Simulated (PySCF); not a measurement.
Someone meant to run CCSD/STO-3G run with PySCF on C3H3N2, doublet (typed; the unrestricted solution is spin-contaminated), geometry from GFN2-xTB.

Here is a job for PySCF.
```python
from pyscf import gto, scf, cc

mol = gto.M(
    atom='''
C    -0.98699943   -0.45547695    0.34789029
C    -0.78858205    0.72851015   -0.38738364
N     0.52843173    0.87235337   -0.56904093
C     1.10903837   -0.17053811    0.02466777
N     0.21684128   -0.98695486    0.58561766
H    -1.88968967   -0.91709980    0.69350309
H    -1.49508281    1.43758016   -0.76878885
H     2.16712002   -0.33324054    0.04820214
''',
    basis='sto-3g',
    spin=3,
    verbose=4,
)

mf = scf.UHF(mol)
mf.kernel()

mycc = cc.CCSD(mf)
mycc.kernel()
print('E(CCSD) = %.10f' % mycc.e_tot)
```

It wrote (shortened):

```
PySCF version 2.14.0

[INPUT] verbose = 4
[INPUT] num. atoms = 8
[INPUT] num. electrons = 35
[INPUT] charge = 0
[INPUT] spin (= nelec alpha-beta = 2S) = 3
[INPUT] symmetry False subgroup None
[INPUT] Mole.unit = angstrom
[INPUT] Symbol           X                Y                Z      unit          X                Y                Z       unit  Magmom
[...]
nuclear repulsion = 155.160236029134
number of shells = 18
number of NR pGTOs = 84
number of NR cGTOs = 28
basis = sto-3g
ecp = {}

******** <class 'pyscf.scf.uhf.UHF'> ********
method = UHF
initial guess = minao
damping factor = 0
level_shift factor = 0
DIIS = <class 'pyscf.scf.diis.CDIIS'>
diis_start_cycle = 1
diis_space = 8
diis_damp = 0
SCF conv_tol = 1e-09
SCF conv_tol_grad = None
SCF max_cycles = 50
direct_scf = True
direct_scf_tol = 1e-13
number electrons alpha = 19  beta = 16
Set gradient conv threshold to 3.16228e-05
init E= -223.040678868472

cycle= 1 E= -221.0324864736  delta_E= 2.01  |g|= 0.299  |ddm|= 3.13
cycle= 2 E= -221.094069583397  delta_E= -0.0616  |g|= 0.135  |ddm|= 0.545
cycle= 3 E= -221.106330076022  delta_E= -0.0123  |g|= 0.0373  |ddm|= 0.196
cycle= 4 E= -221.109148918654  delta_E= -0.00282  |g|= 0.0185  |ddm|= 0.0966
cycle= 5 E= -221.110425242179  delta_E= -0.00128  |g|= 0.0114  |ddm|= 0.0719
cycle= 6 E= -221.111064160972  delta_E= -0.000639  |g|= 0.006  |ddm|= 0.0656
cycle= 7 E= -221.111224872462  delta_E= -0.000161  |g|= 0.00187  |ddm|= 0.0409
cycle= 8 E= -221.111237544114  delta_E= -1.27e-05  |g|= 0.000458  |ddm|= 0.0119
cycle= 9 E= -221.111238113202  delta_E= -5.69e-07  |g|= 0.000102  |ddm|= 0.00249
cycle= 10 E= -221.111238135952  delta_E= -2.27e-08  |g|= 3.1e-05  |ddm|= 0.000339
cycle= 11 E= -221.111238137996  delta_E= -2.04e-09  |g|= 1.1e-05  |ddm|= 0.000102
cycle= 12 E= -221.111238138207  delta_E= -2.11e-10  |g|= 4.95e-06  |ddm|= 3.93e-05
Extra cycle  E= -221.111238138246  delta_E= -3.87e-11  |g|= 3e-06  |ddm|= 9.86e-06
converged SCF energy = -221.111238138246  <S^2> = 3.8246103  2S+1 = 4.0371328

******** <class 'pyscf.cc.uccsd.UCCSD'> ********
CC2 = 0
CCSD nocc = (np.int64(19), np.int64(16)), nmo = (28, 28)
max_cycle = 50
direct = 0
conv_tol = 1e-07
conv_tol_normt = 1e-06
diis_space = 6
diis_start_cycle = 0
diis_start_energy_diff = 1e+09
Init t2, MP2 energy = -0.254304893086239
Init E_corr(UCCSD) = -0.25430489309602
cycle = 1  E_corr(UCCSD) = -0.284534482556625  dE = -0.0302295895  norm(t1,t2) = 0.119941
cycle = 2  E_corr(UCCSD) = -0.299867355958772  dE = -0.0153328734  norm(t1,t2) = 0.0544281
cycle = 3  E_corr(UCCSD) = -0.308101768945164  dE = -0.00823441299  norm(t1,t2) = 0.0359863
cycle = 4  E_corr(UCCSD) = -0.312815828751217  dE = -0.00471405981  norm(t1,t2) = 0.0170003
cycle = 5  E_corr(UCCSD) = -0.312136871724356  dE = 0.000678957027  norm(t1,t2) = 0.00725365
cycle = 6  E_corr(UCCSD) = -0.312398356736049  dE = -0.000261485012  norm(t1,t2) = 0.00248526
cycle = 7  E_corr(UCCSD) = -0.312353215679915  dE = 4.51410561e-05  norm(t1,t2) = 0.00112696
cycle = 8  E_corr(UCCSD) = -0.312353437248136  dE = -2.2156822e-07  norm(t1,t2) = 0.000582771
cycle = 9  E_corr(UCCSD) = -0.312354303414683  dE = -8.66166548e-07  norm(t1,t2) = 0.000325625
cycle = 10  E_corr(UCCSD) = -0.312360255347173  dE = -5.95193249e-06  norm(t1,t2) = 0.000121973
cycle = 11  E_corr(UCCSD) = -0.312356745496854  dE = 3.50985032e-06  norm(t1,t2) = 5.96596e-05
cycle = 12  E_corr(UCCSD) = -0.312353747667609  dE = 2.99782925e-06  norm(t1,t2) = 1.97351e-05
cycle = 13  E_corr(UCCSD) = -0.312353305658074  dE = 4.42009536e-07  norm(t1,t2) = 9.49568e-06
cycle = 14  E_corr(UCCSD) = -0.3123535599145  dE = -2.54256427e-07  norm(t1,t2) = 5.25625e-06
cycle = 15  E_corr(UCCSD) = -0.312353835882593  dE = -2.75968092e-07  norm(t1,t2) = 2.12644e-06
cycle = 16  E_corr(UCCSD) = -0.312353892768018  dE = -5.6885425e-08  norm(t1,t2) = 1.0814e-06
cycle = 17  E_corr(UCCSD) = -0.312353874394847  dE = 1.83731705e-08  norm(t1,t2) = 6.71218e-07
UCCSD converged
E(UCCSD) = -221.4235920126404  E_corr = -0.312353874394847
E(CCSD) = -221.4235920126
```

### Question
Find the mistake and give the fix.

### Answer
The spin was typed as 3, another state of the same parity. The run ends without an error, but with the wrong result: -221.42359 Eh against -221.65612 Eh for the correct input (145.9 kcal/mol). Signs: electrons (alpha, beta) 19, 16 in place of 18, 17; <S^2> 3.82 in place of 1.21. Mend: spin=1.
```diff
     basis='sto-3g',
-    spin=3,
+    spin=1,
 )
```
